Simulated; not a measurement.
Consider the formal loss of a carbene: `B[SiH2]CBr` → `B[SiH2]Br` + `[CH2]` (triplet).

Computed with an electronic-structure code on PBE0-D4/def2-TZVP structures; ΔE is electronic, products minus reactants. CBS: MP2 limit from def2 TZ/QZ plus the TZ coupled-cluster correction, frozen cores. This one scheme is used for every species. DFT in def2-TZVPP. B3LYP here is the variant with VWN-RPA as its local correlation; programs differ in this. Triplets are unrestricted, without spin–orbit coupling. For Br outer-core shells are correlated without core-valence functions, which leaves a few kJ/mol of doubt a bond. Scalar relativity is left out up to krypton. One conformer a species, not always the lowest.

| level | ΔE (kcal/mol) |
| --- | --- |
| PBE0 | 74.0 |
| B3LYP | 72.4 |
| MP2/def2-TZVPP | 76.6 |
| HF/CBS(def2) | 38.5 |

(1) What does CCSD(T)/CBS give? (Best estimate.)

Largest T1 diagnostic among the species: 0.011.

Answers

(1) Computed: +76.2 kcal/mol. The listed levels differ from it by -2.2, -3.8, 0.4, -37.7 kcal/mol.

In def2-TZVPP, CCSD(T) changes the Hartree–Fock value by +35.9 kcal/mol (the triples alone add +3.2 kcal/mol) and MP2 changes it by +38.1 kcal/mol. From PBE to PBE0 (25 % exact exchange), in def2-TZVPP and without D4, ΔE moves by −3.2 kcal/mol.

CCSD(T)/CBS has its own doubt, a few kJ/mol and more with outer-core shells, so smaller differences from it don't rank the levels.

Wall times of runs on species here (3 to 10 atoms): PBE0-D4/def2-TZVPP single point (3 runs), 0.5 to 3.2 s each; CCSD(T)/def2-TZVPP single point (3 runs), 1 s to 2.3 min each. They ran on 2 to 4 threads of AMD EPYC 7R13 or Arm Neoverse V2. The hosts were shared, and the program was a development build.
